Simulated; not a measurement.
Species: Lr92+. Configuration: [Ne] 3s1.

All-electron calculation, scalar-relativistic Kohn-Sham, PBE, spin-polarised, spherical densities, finite nucleus; open shells are filled with parallel spins first (spin-orbit coupling, left out, can overturn this in heavy ions); Fermi nuclear charge, rms radius 5.95 fm (estimated from 0.836 A^(1/3) + 0.57 fm). Program: a radial shooting solver on a logarithmic mesh with Libxc functionals.

Energy parts (eV):
part                       energy
total                  -660075.56
kinetic                 888403.69
electron-nucleus      -1579167.05
Hartree                  36780.63
exchange-correlation     -6092.83

Orbitals (lengths in bohr, moments of r in powers of bohr; <r^-3> diverges for s and p1/2):
| orbital | occ. | eigenvalue (eV) | <r^-3> |
|---|---|---|---|
| 1s up | 1 | -163970.6 | - |
| 1s down | 1 | -163962.5 | - |
| 2s up | 1 | -39793.52 | - |
| 2s down | 1 | -39785.04 | - |
| 2p up | 3 | -33554.66 | 80540 |
| 2p down | 3 | -33546.55 | 80560 |
| 3s up | 1 | -16234.04 | - |
| 3s down | 0 | -16198.97 | - |
| 3p up | 0 | -14442.54 | 24540 |
| 3p down | 0 | -14407.18 | 24590 |
| 4s up | 0 | -8664.035 | - |

The highest occupied level is 3s up at -16234.0 eV. Summed over all electrons, <r^2> = 0.03641 bohr^2, which gives a Langevin (diamagnetic) susceptibility term of -0.0288 x 10^-6 cm^3/mol. The spin density at the nucleus is 343294 e/bohr^3 (1s 1018, 2s -16, 3s 342291).

Cost: the run behind this took 0.12 s of wall time on one thread (processor not recorded).
